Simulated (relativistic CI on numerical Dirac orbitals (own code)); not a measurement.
## Electric-dipole lines of Ds CI

Calculated at this level of theory: Dirac-Coulomb-Breit CI, KLI orbitals optimised for each configuration, model QED (radiative potential, 1s self-energy scaled to tabulated hydrogen-like ionisation energies), unscaled Slater integrals (own radial code, finite nucleus).

Configurations in the expansion (outside the closed core 1s2): 2s²2p⁶, 2s²2p⁵3s, 2s²2p⁵3p, 2s²2p⁵3d, 2s2p⁶3s, 2s²2p⁵4s, 2s2p⁶3p, 2s²2p⁵4p, 2s²2p⁴3s², 2s²2p⁵4d, 2s²2p⁵4f, 2s2p⁶3d, 2s²2p⁴3s3p, 2s²2p⁴3s3d, 2s²2p⁴3p², 2s²2p⁴3p3d. Levels of other configurations are missing.

```
λ vac (Å)               Lower                 Upper   A (s⁻¹)        gf  Branching (%)
   0.3992      2s²2p⁶ ¹S0 [1]    2s²2p⁵3d ³D°1 [53]  1.06e+16  7.58e-01           99.1
   0.4348      2s²2p⁶ ¹S0 [1]    2s²2p⁵4d ¹P°1 [37]  4.89e+15  4.16e-01           87.1
   0.5719      2s²2p⁶ ¹S0 [1]    2s²2p⁵3d ¹P°1 [17]  1.46e+16  2.15e+00          100.0
   0.6932   2s²2p⁵3s ³P°2 [2]    2s²2p⁴3s² ³P2 [62]  9.68e+14  3.49e-01           50.0
   0.6943    2s²2p⁵3p ³D2 [4]  2s²2p⁴3s3p ¹D°2 [66]  1.62e+15  5.84e-01           97.3
   1.1417  2s²2p⁵3d ³F°3 [11]      2s2p⁶3d ³D2 [59]  1.10e+15  1.08e+00           61.7
   1.1418  2s²2p⁵3d ³F°4 [14]      2s2p⁶3d ³D3 [60]  1.01e+15  1.38e+00           64.1
   1.1419    2s²2p⁵3p ³D3 [6]     2s2p⁶3p ³P°2 [56]  1.04e+15  1.02e+00           65.2
   1.1434   2s²2p⁵3s ³P°2 [2]      2s2p⁶3s ³S1 [42]  1.25e+15  7.32e-01           83.5
   1.1436    2s²2p⁵3p ³D2 [4]     2s2p⁶3p ³P°1 [48]  1.26e+15  7.42e-01           26.4
   1.2075    2s²2p⁵3p ³D2 [4]    2s²2p⁵4d ³F°3 [31]  4.10e+14  6.27e-01           70.8
   1.3335   2s²2p⁵3s ³P°2 [2]     2s²2p⁵4p ³P1 [21]  4.53e+14  3.63e-01           62.8
   1.3337   2s²2p⁵3s ³P°2 [2]     2s²2p⁵4p ³D2 [20]  2.66e+14  3.54e-01           37.1
   1.3361   2s²2p⁵3s ¹P°1 [3]     2s²2p⁵4p ³D2 [20]  2.67e+14  3.58e-01           37.3
   1.6132    2s²2p⁵3p ¹P1 [7]    2s²2p⁵4d ¹D°2 [35]  4.50e+14  8.78e-01           62.2
   1.6139    2s²2p⁵3p ³D3 [6]    2s²2p⁵4d ³F°4 [34]  7.13e+14  2.50e+00           98.7
   1.6168    2s²2p⁵3p ³P2 [8]    2s²2p⁵4d ³D°3 [36]  5.70e+14  1.56e+00           79.0
   1.6606  2s²2p⁵3d ³P°0 [10]     2s²2p⁵4f ³D1 [39]  7.25e+14  8.99e-01           46.5
   1.6607  2s²2p⁵3d ³F°3 [11]     2s²2p⁵4f ³F3 [41]  2.93e+14  8.47e-01           18.6
   1.6621  2s²2p⁵3d ³F°3 [11]     2s²2p⁵4f ³G4 [38]  1.46e+15  5.43e+00           92.8
   1.6627  2s²2p⁵3d ³P°1 [12]     2s²2p⁵4f ³F2 [40]  9.03e+14  1.87e+00           57.3
   1.6635  2s²2p⁵3d ³P°1 [12]     2s²2p⁵4f ³D1 [39]  6.69e+14  8.33e-01           42.9
   1.6652  2s²2p⁵3d ³D°2 [13]     2s²2p⁵4f ³F3 [41]  1.16e+15  3.38e+00           74.0
   1.6655  2s²2p⁵3d ³D°2 [13]     2s²2p⁵4f ³F2 [40]  5.10e+14  1.06e+00           32.3
   1.7622  2s²2p⁵3d ³F°4 [14]     2s²2p⁵4f ³G5 [43]  1.45e+15  7.44e+00           99.4
   1.7648  2s²2p⁵3d ¹D°2 [15]     2s²2p⁵4f ¹F3 [46]  1.18e+15  3.87e+00           81.3
   1.7684  2s²2p⁵3d ³D°3 [16]     2s²2p⁵4f ³F4 [47]  1.29e+15  5.45e+00           88.5
   1.7687  2s²2p⁵3d ³D°3 [16]     2s²2p⁵4f ¹F3 [46]  2.55e+14  8.39e-01           17.5
   1.7796  2s²2p⁵3d ¹P°1 [17]     2s²2p⁵4f ¹D2 [45]  1.15e+15  2.74e+00           74.8
   2.0352    2s²2p⁵3p ³D3 [6]    2s²2p⁵4s ³P°2 [18]  3.32e+14  1.03e+00           55.8
   3.9761   2s²2p⁵3s ³P°2 [2]      2s²2p⁵3p ³P2 [8]  5.96e+13  7.07e-01           46.0
   3.9921    2s²2p⁵3p ³D2 [4]    2s²2p⁵3d ³D°2 [13]  4.39e+13  5.25e-01           50.3
   3.9951    2s²2p⁵3p ³P1 [5]    2s²2p⁵3d ³D°2 [13]  4.34e+13  5.20e-01           49.7
   3.9972   2s²2p⁵3s ¹P°1 [3]      2s²2p⁵3p ³P2 [8]  5.86e+13  7.02e-01           45.2
   3.9993  2s²2p⁵3s ³P°1 [23]     2s²2p⁵3p ³D2 [50]  1.17e+14  1.40e+00           84.1
   4.0086   2s²2p⁵3s ³P°2 [2]      2s²2p⁵3p ³D3 [6]  1.16e+14  1.96e+00           99.9
   4.0112    2s²2p⁵3p ³P1 [5]    2s²2p⁵3d ³P°1 [12]  7.20e+13  5.21e-01            5.8
   4.0182    2s²2p⁵3p ³D2 [4]    2s²2p⁵3d ³F°3 [11]  8.56e+13  1.45e+00           99.9
   4.0267   2s²2p⁵3s ¹P°1 [3]      2s²2p⁵3p ¹P1 [7]  9.59e+13  6.99e-01           82.9
   9.7669  2s²2p⁵4s ³P°2 [18]     2s²2p⁵4p ³P2 [28]  1.40e+13  9.99e-01            7.4
   9.8081  2s²2p⁵4s ¹P°1 [19]     2s²2p⁵4p ³P2 [28]  1.38e+13  9.96e-01            7.3
   9.8418  2s²2p⁵4s ³P°2 [18]     2s²2p⁵4p ³D3 [26]  2.74e+13  2.79e+00           14.9
   9.8820  2s²2p⁵4s ¹P°1 [19]     2s²2p⁵4p ¹P1 [27]  2.26e+13  9.91e-01           10.4
   9.9088   2s²2p⁵4p ³D2 [20]    2s²2p⁵4d ³F°3 [31]  2.44e+13  2.52e+00            4.2
   15.529    2s²2p⁵3p ³D3 [6]    2s²2p⁵3d ³F°4 [14]  1.99e+12  6.47e-01           95.6
```

Terms are leading LS components. Brackets give the number of a level in order of energy, since labels repeat. The list gives strong lines, with weight on those to low levels, without lines whose two gauges differ by over a factor of 2.5, among the lowest 75 of 387 levels, so that lines to higher ones, which can be the strongest, are missing. Levels whose partners in the same complex of configurations lie outside the list can be far off, and so can their lines. Rates are taken at the computed energies, electric ones in the length gauge.

At this charge energies of transitions that change n are usually good to better than 1 %, and those within a shell (Δn = 0) to a few per cent.

LS names give the leading component of a level, which can be under half, so a name can repeat, a term be missing and a line seem to break the LS rules.

The run behind this needed 1.3 s on one thread (processor not recorded).
